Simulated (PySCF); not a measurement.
## Structure revision by computed shifts

A compound C5H6N2 gives the data below (simulated from a calculation) and was assigned the structure `Nc1cccnc1`.

¹³C{¹H} NMR (computed): δ 165.9 (C), 157.5 (CH), 144.1 (CH), 118.0 (CH), 110.7 (CH).

¹H NMR (500 MHz, computed): δ 8.36 (d, 1H), 7.56 (m, 1H), 6.70 (m, 1H), 6.46 (d, 1H), 4.11 (br s, 2H).

- NMR shieldings at B97-2/pcSseg-2/GIAO
- geometry from PBE0-D3(BJ)/def2-TZVP
- program: PySCF 2.14
- fast rotation and ring inversion assumed for equivalent nuclei, no solvent, no relativistic terms, a single conformation

δ = σ(ref) − σ, references computed at the same level: TMS for ¹H (31.64 ppm) and ¹³C (185.38 ppm).

Q: Compare with the shifts computed for the proposed structure, pairing carbons in order of shift.

A: Atoms are numbered as in `[NH2:1][c:2]1[cH:3][cH:4][cH:5][n:6][cH:7]1`. Each H is labelled by its parent atom.

```tsv
atom	computed for proposal	given list	difference
C2	149.1	165.9	-16.8
C5	146.6	157.5	-10.9
C7	143.4	144.1	-0.7
C4	129.3	118.0	+11.3
C3	124.1	110.7	+13.4
```

The rms difference is 11.9 ppm and the largest -16.8 ppm at C2 (aromatic carbon bearing nitrogen). The proposal doesn't fit.

Q: Which isomer fits?

A: SMILES Nc1ccccn1.

- Carbon types of the structure: 1 × C, 4 × CH, leaving 2 H on heteroatoms.
- δC 165.9: aromatic carbon bearing nitrogen; the electronegative substituent deshields the carbon that carries it.
- δC 157.5: aromatic CH next to a ring nitrogen; the adjacent pyridine-type nitrogen withdraws density from it.
- δC 144.1, 118.0, 110.7: aromatic CH.
- δH 4.11: hydrogen on an aniline-type nitrogen; exchangeable, gas-phase position.

The shifts were computed for this structure.

Exchangeable OH/NH protons stand at their gas-phase positions; hydrogen bonding in a real sample shifts them, mostly to higher δ. Shifts are as computed. Against solution values, carbons near 30 ppm lie about +3 ppm off and those near 130 ppm about +7 ppm. Of 1211 compounds with measured shifts, 218 miss one by over three times the rms of a fit or turn the order of signals round; such compounds aren't used in these exercises. Multiplicities follow the n + 1 count of equivalent neighbours, as no J values were calculated; m marks all less simple cases, F and P coupling included.

Timing: of two timed runs behind this (B97-2/pcSseg-2 NMR shielding; inputs of 13 atoms), the shorter needed 42 s of wall time and the longer 49 s, on one thread of Arm Neoverse V2 or Intel Xeon Platinum 8375C. The hosts were shared, so the times are rough.
